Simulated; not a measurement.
Consider the hydrogenolysis of the Si–C bond: `C[Si]1(F)[SiH2]S1` + H₂ → `F[SiH]1[SiH2]S1` + CH₄.

Calculated with an electronic-structure code (gas phase, PBE0-D4/def2-TZVP geometries, no zero-point term in ΔE). CBS: MP2 limit from def2 TZ/QZ plus the TZ coupled-cluster correction, frozen cores. This one scheme is used for every species. Functionals use def2-TZVPP. B3LYP here is the variant with VWN-RPA as its local correlation; programs differ in this.

```tsv
level	ΔE (kJ/mol)	difference from CCSD(T)/CBS
PBE-D4	-10.7	2.9
r2SCAN-D4	-11.3	2.3
PBE0-D4	-13.0	0.6
B3LYP-D4	-15.8	-2.2
ωB97X-V	-15.4	-1.8
ωB97M-V	-13.0	0.6
B2PLYP	-20.2	-6.6
PBE	-17.0	-3.4
r2SCAN	-13.1	0.5
PBE0	-18.6	-5.0
B3LYP	-25.7	-12.1
HF/def2-TZVPP	-37.0	-23.4
MP2/def2-TZVPP	-9.7	3.9
SCS-MP2/def2-TZVPP	-16.4	-2.8
CCSD/def2-TZVPP	-19.6	-6.0
CCSD(T)/def2-TZVPP	-15.4	-1.8
HF/def2-QZVPP	-37.1	-23.5
MP2/def2-QZVPP	-8.7	4.9
SCS-MP2/def2-QZVPP	-15.4	-1.8
HF/CBS(def2)	-37.1	-23.5
MP2/CBS(def2)	-7.9	5.7
CCSD/CBS(def2)	-17.9	-4.3
CCSD(T)/CBS	-13.6	0
```

Largest T1 diagnostic among the species: 0.014.

In def2-TZVPP, CCSD(T) changes the Hartree–Fock value by +21.7 kJ/mol (the triples alone add +4.3 kJ/mol) and MP2 changes it by +27.3 kJ/mol. The D4 term adds +9.9 kJ/mol with B3LYP and +5.6 kJ/mol with PBE0; it sums over pairs of atoms, weighted by their polarisabilities, and B3LYP, whose exchange is more repulsive, gets the larger term.

CCSD(T)/CBS has its own doubt, a few kJ/mol and more with outer-core shells, so smaller differences from it don't rank the levels.

Wall-clock times of runs on species here (2 to 10 atoms): B97M-V/def2-TZVPP single point (3 runs), 0.15 to 8.5 s each on 2 threads; r2SCAN-D4/def2-TZVPP single point (4 runs), 0.2 to 4.6 s each on 2 to 4 threads; wB97X-V/def2-TZVPP single point (4 runs), 0.15 to 8 s each on 2 to 4 threads; CCSD(T)/def2-TZVPP single point (4 runs), 0.1 to 81 s each on 2 to 4 threads. They ran on Arm Neoverse V2 or Intel Xeon Platinum 8488C (where recorded). Some hosts were shared, and the program was a development build.
